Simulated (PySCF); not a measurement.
Assignment exercise: C$_{5}$H$_{3}$F$_{5}$

Geometry (Å), atoms numbered from 1 in this order:
```xyz
13

C     2.5324    0.4884   -0.1618
C     1.4540   -0.0459    0.2978
C     0.3591   -0.5838    0.7473
C    -0.8470   -0.7847   -0.1247
F    -1.6357   -1.7810    0.3438
F    -0.5255   -1.1213   -1.3984
C    -1.7051    0.5118   -0.1875
F    -2.7932    0.3804   -0.9391
F    -0.9865    1.5229   -0.6844
F    -2.0991    0.8704    1.0379
H     3.3255   -0.1080   -0.5809
H     2.6830    1.5549   -0.1379
H     0.2337   -0.9035    1.7703
```

[PySCF 2.14: GFN2-xTB geometry; shieldings: GIAO PBE0/pcSseg-1; relativity neglected; rapidly exchanging positions averaged; one conformer; isolated molecule]

References, each an isolated molecule treated in the same way: TMS for $^{13}$C, $^{1}$H.

Problem. Assign these signals to the numbered atoms. $^{13}$C{$^{1}$H} NMR (computed): δ 224.0, 129.5, 120.2, 91.4, 85.4.

Solution. 
| δ (ppm) | atoms | environment | reason |
| --- | --- | --- | --- |
| 224.0 | C2 | central carbon of an allene | the central sp carbon of an allene is among the most deshielded carbons of hydrocarbons |
| 129.5 | C7 | CF3 carbon | 3 electronegative neighbours deshield it |
| 120.2 | C4 | allylic fully substituted sp3 carbon bonded to 2 F | 2 electronegative neighbours deshield it |
| 91.4 | C3 | terminal carbon of a cumulated C=C=C unit | – |
| 85.4 | C1 | terminal carbon of a cumulated C=C=C unit | – |

Problem. Assign these signals to the numbered atoms. $^{1}$H NMR (400 MHz, computed): δ 5.66 (m, 1H), 5.52 (m, 2H).

Solution. 
| δ (ppm) | atoms | environment | reason |
| --- | --- | --- | --- |
| 5.66 | H13 | hydrogen on a terminal carbon of a cumulated C=C=C unit | attached to an sp2 carbon and in the plane of the double bond |
| 5.52 | H11/H12 | hydrogen on a terminal carbon of a cumulated C=C=C unit | – |

Splittings by $^{19}$F in the carbon and heteronuclear signals aren't shown, as no couplings were computed. Shifts are as computed. Against solution values, carbons near 30 ppm lie about +3 ppm off and those near 130 ppm about +5 ppm. Of 1211 compounds with measured shifts, 218 miss one by over three times the rms of a fit or turn the order of signals round; such compounds aren't used in these exercises. No couplings were computed; multiplicities are counted from neighbouring protons, with m where these are inequivalent, close in shift, in a saturated or five-membered ring or joined by F or P, and br s for small geminal =CH2 splittings.

The PBE0/pcSseg-1 NMR shielding run behind this (13 atoms in its input) took 34 s (wall time) on one thread (processor not recorded).
